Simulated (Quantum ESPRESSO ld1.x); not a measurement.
Cm+, 95 electrons, occupied as [Rn] 5f7 7s2. Calculated with ld1.x of Quantum ESPRESSO 7.5: Dirac Kohn-Sham, PBE, spin-unpolarised, spherical densities, point nucleus; open shells are shared between the two j in proportion to 2j + 1; speed of light set to 116.481 atomic units (0.85 times the physical value, a model run).

Radial electron density D(r) = 4 pi r^2 rho(r):

```
   r/bohr * D(r) (the largest magnitude, 186, reaches the edge; | marks zero)
 0.001836 |                             *
 0.002508 |                                     *
 0.003426 |                                            *
 0.004681 |                                                 *
 0.006394 |                                                   *
 0.008806 |                                                *
  0.01203 |                                            *
  0.01643 |                                         *
  0.02245 |                                              *
  0.03067 |                                                      *
  0.04191 |                                                     *
  0.05771 |                                             *
  0.07884 |                                               *
   0.1077 |                                                      *
   0.1471 |                                          *
    0.201 |                                  *
   0.2746 |                                       *
   0.3782 |                         *
   0.5167 |              *
   0.7059 |           *
   0.9643 |       *
    1.317 |   *
    1.814 | *
    2.478 |*
    3.386 *
    4.626 *
     6.32 *
    8.634 *
```

D(r) has 4 maxima, at r = 0.00624, 0.0354, 0.105, 0.266 bohr, and minima at 0.0158, 0.0645, 0.190 bohr, inside which lie 2.28, 10.54, 29.99 electrons.

The run behind this took 1.2 s on one thread (processor not recorded).
